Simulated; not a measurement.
**Errors in the atomisation enthalpy at 298 K**

8 molecules without hydrogen; the atomisation enthalpy at 298 K in kJ/mol, computed less measured. Shapes, held fixed at every level: PBE0-D4/def2-TZVP. Thermal terms are harmonic and unscaled (PBE0-D4/def2-TZVP); the spin-orbit lowering of the free atoms is taken from their spectra. Programs: an electronic-structure code. Measured values: Active Thermochemical Tables, NIST-JANAF tables.

Levels: A = HF/def2-SVP; B = r2SCAN-D4/def2-TZVPP; C = CCSD(T)/def2-SVP; D = CCSD/def2-TZVPP.

```
                     molecule  from tabulated heats      A    B     C     D
    ICl (iodine monochloride)                   211   -185  -12   -80   -51
      SF2 (sulfur difluoride)                   732   -478   -4  -157   -89
          N2O (nitrous oxide)                  1112   -774  +18  -125  -144
 BCl2F (dichlorofluoroborane)                  1537   -350  +30   -70   -84
       C3O2 (carbon suboxide)                  2745   -957  +71  -136  -215
CBr3F (tribromofluoromethane)                  1264   -614  +19  -147  -124
 SClO2F (SMILES O=S(=O)(F)Cl)                  1533  -1075  +36  -406  -187
C2F3N (cyanotrifluoromethane)                  2640   -962   +9  -140  -177
```

(1) Sum up the errors.

## Answers

(1) 
```json
{"level": "HF/def2-SVP", "kind": "Hartree–Fock", "mean error": "-674.4", "mean absolute error": "674.4", "worst case": "SClO2F"}
{"level": "r2SCAN-D4/def2-TZVPP", "kind": "meta-GGA", "mean error": "+20.9", "mean absolute error": "24.9", "worst case": "C3O2"}
{"level": "CCSD(T)/def2-SVP", "kind": "coupled cluster or CI", "mean error": "-157.6", "mean absolute error": "157.6", "worst case": "SClO2F"}
{"level": "CCSD/def2-TZVPP", "kind": "coupled cluster or CI", "mean error": "-133.9", "mean absolute error": "133.9", "worst case": "C3O2"}
```

On this set r2SCAN-D4/def2-TZVPP has the smallest mean absolute error and HF/def2-SVP the largest. HF/def2-SVP is too low in 8 of 8; r2SCAN-D4/def2-TZVPP is too high in 6 of 8; CCSD(T)/def2-SVP is too low in 8 of 8; CCSD/def2-TZVPP is too low in 8 of 8. The heats of SF2, C2F3N come from older tables and can be uncertain by 10 kJ/mol or more. The molecules' own spin-orbit binding is left out, so errors for heavy halides read too negative. The tabulated values of BCl2F, SClO2F are in doubt (older tables, estimates, or at odds with other calculations) and kept here. Over the 6 molecules whose values aren't doubted the mean absolute errors are A 661.7; B 22.2; C 130.8; D 133.3. Hartree–Fock lacks correlation and underbinds. Correlated wave functions converge slowly with the basis. CCSD also lacks the triples, which bind further. For atoms past krypton def2 sets carry core potentials with scalar relativity. Relativity is left out for Br. Outer-core shells of Br, I are correlated in most correlated rows, in sets that cover them unevenly. The set is small.

Wall time of the runs with 2 to 6 atoms in the input: CCSD(T)/def2-SVP single point (8 runs), 0.3 to 14 s each; r2SCAN-D4/def2-TZVPP single point (8 runs), 0.85 to 4.9 s each; CCSD(T)/def2-TZVPP single point (8 runs), 1.3 s to 3.2 min each; PBE0-D4/def2-TZVP vibrational analysis (8 runs), 2.9 s to 2 min each. They ran on 2 to 4 threads of various AMD EPYC, Arm Neoverse and Intel Xeon processors (where recorded). Launch command of the longest: `dft run in.yaml --threads 4 --pin off --events-out ev --progress --plain --max-ram 10444MiB`. Each time covers all that its run computed. Some hosts were shared, so the times are rough. The program was a development build.
